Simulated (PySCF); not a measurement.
C2H2Cl2, SMILES Cl/C=C\Cl. Atoms are numbered in the order given.

```xyz
6

Cl     0.0000     1.6263    -0.4544
C      0.0000     0.6663     0.9695
C      0.0000    -0.6663     0.9695
Cl     0.0000    -1.6263    -0.4544
H      0.0000     1.2258     1.9077
H      0.0000    -1.2258     1.9077
```
Charge 0, spin multiplicity 1.

Coordinates come from a ωB97X-D3(BJ)/def2-SVP optimisation.

Two levels are set side by side: PBE/pcSseg-2 (PySCF) and B3LYP/pcSseg-2 (PySCF). GIAO shifts against HCl (³⁵Cl), TMS (¹H), TMS (¹³C) at the same level; non-relativistic, no solvent, atoms listed together averaged. Without spin–orbit terms, shifts of atoms bonded to Cl or Br come out too high at both levels. Differences are taken from unrounded values.

| quantity | PBE |
|---|---|
| δ(³⁵Cl) of Cl1, Cl4 (ppm) | 240.5 |
| δ(¹³C) of C2, C3 (ppm) | 136.8 |
| δ(¹H) of H5, H6 (ppm) | 6.73 |

**Question.** These are the PBE values. What does B3LYP give? (Estimate from the structure and the level; the computed values follow.)

**Answer.** 
```
quantity                   B3LYP  PBE minus B3LYP
-------------------------  -----  ---------------
δ(³⁵Cl) of Cl1, Cl4 (ppm)  218.2             22.3
δ(¹³C) of C2, C3 (ppm)     140.0             -3.2
δ(¹H) of H5, H6 (ppm)       6.74            -0.01
```

Rough cost on one machine, each run with all the roots and properties that it gave: B3LYP against PBE within a factor of 2.
